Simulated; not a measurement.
Values are calculated unless marked as measured or tabulated.
Exchange energies: the exact (Fock) value of the Kohn-Sham orbitals and density-functional approximations, in hartree. Species: Ga+ [Ar] 3d10 4s2; Cd+ [Kr] 4d10 5s1; Am [Rn] 5f7 7s2; Cu+ [Ar] 3d10. Code: a radial shooting solver on a logarithmic mesh with Libxc functionals. Model: non-relativistic Kohn-Sham, exchange-only B88, spin-polarised, spherical densities, point nucleus. Every spin shell is full or empty, so the densities are truly spherical. Functionals are evaluated on that one density, not self-consistently.

[
 {"functional": "exact", "Ga+": "-73.1432", "Cd+": "-148.609", "Am": "-454.715", "Cu+": "-65.4151"},
 {"functional": "LDA", "Ga+": "-69.026", "Cd+": "-141.31", "Am": "-438.75", "Cu+": "-61.690"},
 {"functional": "B88", "Ga+": "-73.404", "Cd+": "-148.68", "Am": "-455.01", "Cu+": "-65.731"},
 {"functional": "PBE", "Ga+": "-73.049", "Cd+": "-148.00", "Am": "-453.24", "Cu+": "-65.408"},
 {"functional": "revPBE", "Ga+": "-73.204", "Cd+": "-148.22", "Am": "-453.57", "Cu+": "-65.559"},
 {"functional": "RPBE", "Ga+": "-73.263", "Cd+": "-148.30", "Am": "-453.70", "Cu+": "-65.615"},
 {"functional": "PW91", "Ga+": "-73.368", "Cd+": "-148.63", "Am": "-454.94", "Cu+": "-65.695"},
 {"functional": "OPTX", "Ga+": "-73.874", "Cd+": "-150.41", "Am": "-464.25", "Cu+": "-66.112"},
 {"functional": "WC", "Ga+": "-72.588", "Cd+": "-147.34", "Am": "-452.13", "Cu+": "-64.974"},
 {"functional": "G96", "Ga+": "-73.571", "Cd+": "-149.15", "Am": "-456.90", "Cu+": "-65.873"},
 {"functional": "TPSS", "Ga+": "-73.316", "Cd+": "-148.24", "Am": "-452.61", "Cu+": "-65.679"},
 {"functional": "revTPSS", "Ga+": "-72.777", "Cd+": "-147.29", "Am": "-450.70", "Cu+": "-65.190"},
 {"functional": "SCAN", "Ga+": "-73.461", "Cd+": "-148.90", "Am": "-454.79", "Cu+": "-65.759"},
 {"functional": "MS2", "Ga+": "-73.045", "Cd+": "-147.78", "Am": "-451.68", "Cu+": "-65.424"},
 {"functional": "Tao-Mo", "Ga+": "-72.893", "Cd+": "-147.45", "Am": "-450.98", "Cu+": "-65.295"},
 {"functional": "TASK", "Ga+": "-71.361", "Cd+": "-145.27", "Am": "-446.94", "Cu+": "-63.817"}
]

Timing: 4 timed runs behind this took 0.25 to 0.63 s of wall time each, on one thread (processor not recorded).
